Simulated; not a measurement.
`[CH3][AlH][C](=N)[SeH]` + HCl → `N=C(Cl)[SeH]` + `[CH3][AlH2]`  (substitution at a C–Al bond)

Program: an electronic-structure code. Geometries: PBE0-D4/def2-TZVP. ΔE: electronic, gas phase. CCSD(T)/CBS is the MP2 limit (def2-TZVPP, def2-QZVPP) plus CCSD(T) − MP2 in def2-TZVPP, frozen cores. This one scheme is used for every species. Functionals use def2-TZVPP. B3LYP here is the variant with VWN-RPA as its local correlation; programs differ in this. For Se outer-core shells are correlated without core-valence functions, which leaves a few kJ/mol of doubt a bond. Scalar relativity is left out up to krypton. One conformer a species, not always the lowest.

| level | ΔE (kJ/mol) | difference from CCSD(T)/CBS |
| --- | --- | --- |
| PBE-D4 | 58.1 | -11.2 |
| r2SCAN-D4 | 60.5 | -8.8 |
| PBE0-D4 | 59.9 | -9.4 |
| B3LYP-D4 | 62.6 | -6.7 |
| ωB97X-V | 57.3 | -12.0 |
| ωB97M-V | 61.2 | -8.1 |
| B2PLYP | 61.8 | -7.5 |
| PBE | 55.4 | -13.9 |
| r2SCAN | 59.4 | -9.9 |
| PBE0 | 57.1 | -12.2 |
| B3LYP | 58.6 | -10.7 |
| HF/def2-TZVPP | 59.9 | -9.4 |
| MP2/def2-TZVPP | 64.9 | -4.4 |
| SCS-MP2/def2-TZVPP | 62.8 | -6.5 |
| CCSD/def2-TZVPP | 68.8 | -0.5 |
| CCSD(T)/def2-TZVPP | 69.0 | -0.3 |
| HF/def2-QZVPP | 59.9 | -9.4 |
| MP2/def2-QZVPP | 65.1 | -4.2 |
| SCS-MP2/def2-QZVPP | 63.4 | -5.9 |
| HF/CBS(def2) | 59.9 | -9.4 |
| MP2/CBS(def2) | 65.3 | -4.0 |
| CCSD/CBS(def2) | 69.1 | -0.2 |
| CCSD(T)/CBS | 69.3 | 0 |

Largest T1 diagnostic among the species: 0.012.

The D4 term adds +4.0 kJ/mol with B3LYP and +2.8 kJ/mol with PBE0; it sums over pairs of atoms, weighted by their polarisabilities, and B3LYP, whose exchange is more repulsive, gets the larger term. In def2-TZVPP, CCSD(T) changes the Hartree–Fock value by +9.1 kJ/mol (the triples alone add +0.2 kJ/mol) and MP2 changes it by +5.0 kJ/mol.

CCSD(T)/CBS has its own doubt, a few kJ/mol and more with outer-core shells, so smaller differences from it don't rank the levels.

Wall-clock times of runs on species here (2 to 11 atoms): PBE-D4/def2-TZVPP single point (4 runs), 0.25 to 3 s each on 2 to 4 threads; wB97X-V/def2-TZVPP single point (4 runs), 0.6 to 10 s each on 2 to 4 threads; MP2/def2-QZVPP single point (2 runs), 12 to 23 s each on 2 to 4 threads; CCSD(T)/def2-QZVPP single point (2 runs), 0.95 s to 6.2 min each on 2 threads. They ran on AMD EPYC 9R45 or Arm Neoverse V1 (where recorded). Some hosts were shared with other jobs. The program was a development build.
